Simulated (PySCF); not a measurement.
C₅H₉N₂ (doublet state).
Atom-mapped SMILES: `[H]/[N:5]=[C:4](/[CH2:3][NH:2][CH2:1])[CH:6]=[CH2:7]` (hydrogens: H8, H9 on C1; H10 on N2; H11, H12 on C3; H13 on N5; H14 on C6; H15, H16 on C7)

Geometry (GFN2-xTB, Å), atoms numbered from 1 in this order:
```xyz
16
C5H9N2 angstrom
C      2.9214    0.3538    0.1267
N      1.7390   -0.2722    0.2483
C      0.4665    0.3732    0.3256
C     -0.6262   -0.6716    0.2614
N     -0.2116   -1.8854    0.1516
C     -2.0025   -0.2529    0.3289
C     -2.4501    1.0031    0.4785
H      3.8160   -0.2282    0.0565
H      2.9596    1.4240    0.1683
H      1.6453   -1.2814    0.1638
H      0.3744    0.9291    1.2673
H      0.3361    1.0870   -0.4971
H     -0.9556   -2.5764    0.1120
H     -2.7256   -1.0572    0.2466
H     -1.7901    1.8481    0.5688
H     -3.5041    1.2160    0.5165
```

The hyperfine couplings belong to this conformer and change with its torsions.

Theory: UKS B3LYP, pcH-1 on C H N, non-relativistic, mean-field spin-orbit, GIAO in PySCF 2.14.0. One conformer (not necessarily the lowest) at the GFN2-xTB geometry, without solvent, vibrations or thermal averaging. The geometry wasn't refined by DFT: couplings that depend on bond lengths, twists or pyramidal angles can differ widely from those at the functional's own minimum. Stability of the SCF solution: not tested.

Task: The isotropic 14N couplings are +8.9, -1.1 MHz. Assign them to N2; N5.

Result: 
```csv
site,a_iso (MHz),ρ(0) (bohr⁻³),position,distance from C1 (Å),spin population,largest |T| (MHz)
N2,+8.9,+0.0274,1 bond from C1,1.34,+0.20,29.3
N5,-1.1,-0.0034,4 bonds from C1,3.85,-0.01,0.8
```

ρ(0) is the spin density at the nucleus and T the dipolar tensor; entries for several nuclei are means. The Mulliken spin populations are largest on C1 (+0.82) and N2 (+0.20). The angles at C1 add up to 359.9°, so it is planar; its axial dipolar tensor and the negative couplings of its protons fit spin in a p orbital normal to that plane.

Means are taken over nuclei equivalent by connectivity, which assumes that they swap fast. H8 and H9 aren't averaged: C1 is flat or nearly so (angle sum 360°), and its turn about the short C1–N2 bond (1.34 Å) is taken as slow.

Time and hardware: the PySCF run behind this (16 atoms in its input) took 58 s of wall time on one thread of Arm Neoverse V1, with a peak memory of 0.96 GiB. The host was shared, so the time is rough.
